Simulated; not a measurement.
`[OH][GaH][CH2]S` + `[SiH3]S` → `[OH][GaH][S][SiH3]` + CH₃SH  (ligand exchange at a Ga–C bond)

Isolated molecules relaxed with PBE0-D4/def2-TZVP; ΔE leaves out vibrations. CBS: MP2 limit from def2 TZ/QZ plus the TZ coupled-cluster correction, frozen cores. This one scheme is used for every species. Functionals use def2-TZVPP. For Ga outer-core shells are correlated without core-valence functions, which leaves a few kJ/mol of doubt a bond. Scalar relativity is left out up to krypton. One conformer a species, not always the lowest.

Q: Is it downhill or uphill in electronic energy at CCSD(T)/CBS, and by how much? (Best estimate.)

A: Computed: Downhill: ΔE = -108.9 kJ/mol.

Q: What do these levels give: BLYP-D4, B97M-V, BHLYP, LC-ωPBE, RPA@PBE/def2-TZVPP, CCSD(T)/def2-SVP? (Best estimate.)

A: Computed: BLYP-D4 -107.9, B97M-V -114.1, BHLYP -116.0, LC-ωPBE -109.8, RPA@PBE/def2-TZVPP -103.4, CCSD(T)/def2-SVP -111.6 kJ/mol.

Q: What do rigid-rotor, harmonic-oscillator terms from PBE0-D4/def2-TZVP frequencies (298.15 K, 1 bar) make of the CCSD(T)/CBS value? (Best estimate.)

A: The calculation gave: ΔZPE = +8.8 kJ/mol, ΔH = -100.0 kJ/mol, ΔS = -5 J/(mol·K), ΔG = -98.4 kJ/mol.

Largest T1 diagnostic among the species: 0.014.

From r2SCAN to r2SCAN0 (25 % exact exchange), in def2-TZVPP and without D4, ΔE moves by −3.1 kJ/mol. Leaving LDA and LC-ωPBE aside and taking each functional with its dispersion term where it has one, the values, not all of them listed here, spread over 12.9 kJ/mol, from BHLYP-D4 to PBE-D4. LDA lies +3.7 kJ/mol from PBE without D4. In def2-TZVPP, CCSD(T) changes the Hartree–Fock value by +16.2 kJ/mol (the triples alone add +1.0 kJ/mol) and MP2 changes it by +13.7 kJ/mol.

Wall times of runs on species here (6 to 9 atoms): BLYP-D4/def2-TZVPP single point (4 runs), 0.3 to 2.6 s each on 2 to 4 threads; LC-wPBE/def2-TZVPP single point (3 runs), 0.4 to 3.2 s each on 4 threads; B97M-V/def2-TZVPP single point (4 runs), 0.9 to 9.5 s each on 2 to 4 threads; PBE0-D4/def2-TZVP vibrational analysis (4 runs), 7.5 s to 2.2 min each on 2 to 4 threads. They ran on various AMD EPYC, Arm Neoverse and Intel Xeon processors (where recorded). Some hosts were shared with other jobs. The program was a development build.
